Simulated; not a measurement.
All-electron atom: the californium ion Cf2+ in [Rn] 5f10 (the NIST ground configuration).

Method: Dirac Kohn-Sham, PBE, spin-unpolarised, spherical densities, point nucleus; open shells are shared between the two j in proportion to 2j + 1; speed of light set to 1370.36 atomic units (10 times the physical value, a model run); computed with a radial shooting solver on a logarithmic mesh with Libxc functionals.

Energy parts (eV):
part                       energy
total                  -812147.97
kinetic                 813326.86
electron-nucleus      -1927227.33
Hartree                 314906.06
exchange-correlation    -13153.56

Orbitals (lengths in bohr, moments of r in powers of bohr):
| orbital | occ. | eigenvalue (eV) | <r^4> | <1/r> | <r^2> | small-component weight |
|---|---|---|---|---|---|---|
| 1s1/2 | 2 | -114709.2 | 2.528e-07 | 97.69 | 0.0003168 | 1.27e-03 |
| 2s1/2 | 2 | -20173.35 | 0.00003909 | 23.24 | 0.004839 | 2.86e-04 |
| 2p1/2 | 2 | -19560.38 | 0.00002412 | 23.29 | 0.003545 | 2.88e-04 |
| 2p3/2 | 4 | -19524.47 | 0.00002425 | 23.23 | 0.003556 | 2.87e-04 |
| 3s1/2 | 2 | -5195.099 | 0.001233 | 9.198 | 0.02889 | 1.01e-04 |
| 3p1/2 | 2 | -4891.189 | 0.001062 | 9.167 | 0.02627 | 1.00e-04 |
| 3p3/2 | 4 | -4882.963 | 0.001067 | 9.151 | 0.02632 | 1.00e-04 |
| 3d3/2 | 4 | -4315.914 | 0.0006713 | 9.110 | 0.01979 | 9.95e-05 |
| 3d5/2 | 6 | -4313.601 | 0.0006723 | 9.105 | 0.01980 | 9.95e-05 |
| 4s1/2 | 2 | -1359.141 | 0.02275 | 4.218 | 0.1270 | 3.70e-05 |
| 4p1/2 | 2 | -1215.630 | 0.02307 | 4.145 | 0.1266 | 3.61e-05 |
| 4p3/2 | 4 | -1213.441 | 0.02315 | 4.139 | 0.1268 | 3.60e-05 |
| 4d3/2 | 4 | -945.3443 | 0.02324 | 3.998 | 0.1238 | 3.41e-05 |
| 4d5/2 | 6 | -944.7777 | 0.02326 | 3.997 | 0.1239 | 3.41e-05 |
| 4f5/2 | 6 | -570.8782 | 0.02165 | 3.783 | 0.1121 | 3.09e-05 |
| 4f7/2 | 8 | -570.7050 | 0.02166 | 3.782 | 0.1122 | 3.09e-05 |
| 5s1/2 | 2 | -304.1641 | 0.3765 | 1.996 | 0.5195 | 1.24e-05 |
| 5p1/2 | 2 | -246.3259 | 0.4469 | 1.907 | 0.5609 | 1.15e-05 |
| 5p3/2 | 4 | -245.7766 | 0.4487 | 1.905 | 0.5620 | 1.14e-05 |
| 5d3/2 | 4 | -143.6013 | 0.6989 | 1.706 | 0.6826 | 9.44e-06 |
| 5d5/2 | 6 | -143.4814 | 0.6999 | 1.705 | 0.6831 | 9.43e-06 |
| 5f5/2 | 4.28571 | -24.7756 | 4.167 | 1.224 | 1.421 | 5.18e-06 |
| 5f7/2 | 5.71429 | -24.7561 | 4.173 | 1.224 | 1.422 | 5.18e-06 |
| 6s1/2 | 2 | -50.6657 | 10.62 | 0.8262 | 2.706 | 2.61e-06 |
| 6p1/2 | 2 | -35.0408 | 18.11 | 0.7264 | 3.469 | 2.02e-06 |
| 6p3/2 | 4 | -34.9627 | 18.20 | 0.7253 | 3.478 | 2.01e-06 |

The highest occupied level is 5f7/2 at -24.756 eV. The density falls to 0.001 e/bohr^3 at r = 3.60 bohr.

The run behind this took 0.27 s of wall time on one thread (processor not recorded).
